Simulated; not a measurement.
The numbers below are computed, except where a source is named.
Hs12+, configuration [Rn] 5f10.

Level of theory: scalar-relativistic Kohn-Sham, SCAN, spin-polarised, spherical densities, finite nucleus; open shells are filled with parallel spins first (spin-orbit coupling, left out, can overturn this in heavy ions); meta-GGA in the generalised Kohn-Sham scheme; Fermi nuclear charge, rms radius 5.97 fm (estimated from 0.836 A^(1/3) + 0.57 fm) (a radial shooting solver on a logarithmic mesh with Libxc functionals).

Energy parts (eV):
part                       energy
total                 -1156173.97
kinetic                1485457.74
electron-nucleus      -3019997.47
Hartree                 395466.52
exchange-correlation    -17100.76

Orbitals (lengths in bohr, moments of r in powers of bohr; r(max) is where P^2 peaks):
orbital	occ.	eigenvalue (eV)	r(max)	<r>	<1/r>	<r^4>
1s down	1	-174515.9	0.005801	0.01051	170.6	7.846e-08
1s up	1	-174515.9	0.005801	0.01051	170.6	7.846e-08
2s up	1	-35119.47	0.03680	0.04406	40.34	9.784e-06
2s down	1	-35119.39	0.03680	0.04406	40.34	9.784e-06
2p up	3	-27104.80	0.03346	0.04358	29.85	0.00001108
2p down	3	-27104.71	0.03346	0.04358	29.85	0.00001108
3s up	1	-9495.230	0.1059	0.1146	14.51	0.0003459
3s down	1	-9494.426	0.1059	0.1146	14.51	0.0003459
3p up	3	-7339.257	0.1132	0.1231	11.66	0.0004871
3p down	3	-7338.264	0.1132	0.1231	11.66	0.0004871
3d up	5	-5921.983	0.09365	0.1133	10.55	0.0003899
3d down	5	-5921.025	0.09364	0.1133	10.55	0.0003898
4s up	1	-2819.984	0.2347	0.2447	6.351	0.006505
4s down	1	-2819.284	0.2348	0.2448	6.349	0.006505
4p up	3	-2119.445	0.2593	0.2715	5.279	0.01013
4p down	3	-2118.853	0.2594	0.2715	5.278	0.01012
4d up	5	-1577.023	0.2619	0.2805	4.734	0.01236
4d down	5	-1576.277	0.2620	0.2804	4.734	0.01234
4f up	7	-1060.023	0.2219	0.2676	4.380	0.01157
4f down	7	-1058.821	0.2220	0.2676	4.380	0.01153
5s up	1	-864.3190	0.4704	0.4868	2.986	0.09667
5s down	1	-860.0997	0.4698	0.4857	2.996	0.09599
5p up	3	-633.3798	0.5336	0.5553	2.496	0.1666
5p down	3	-628.1814	0.5325	0.5547	2.501	0.1667
5d up	5	-436.4903	0.5856	0.6236	2.148	0.2793
5d down	5	-431.3912	0.5845	0.6245	2.146	0.2829
6s up	1	-300.7341	0.9263	0.9658	1.414	1.458
6s down	1	-299.8348	0.9277	0.9711	1.401	1.487
5f up	7	-252.3037	0.6496	0.7358	1.752	0.6117
5f down	3	-247.9819	0.6513	0.7397	1.744	0.6304
6p up	3	-232.2533	1.085	1.138	1.158	2.789
6p down	3	-231.7906	1.088	1.138	1.158	2.794

The highest occupied level is 6p down at -231.79 eV. The spin density at the nucleus is -23.1 e/bohr^3 (1s 0.5, 2s -15.7, 3s -58.6, 4s 65.2, 5s -287.2, 6s 272.7). Spin moment in Bohr magnetons: 4.

Time and hardware: the calculation behind this took 0.41 s of wall time on one thread (processor not recorded).
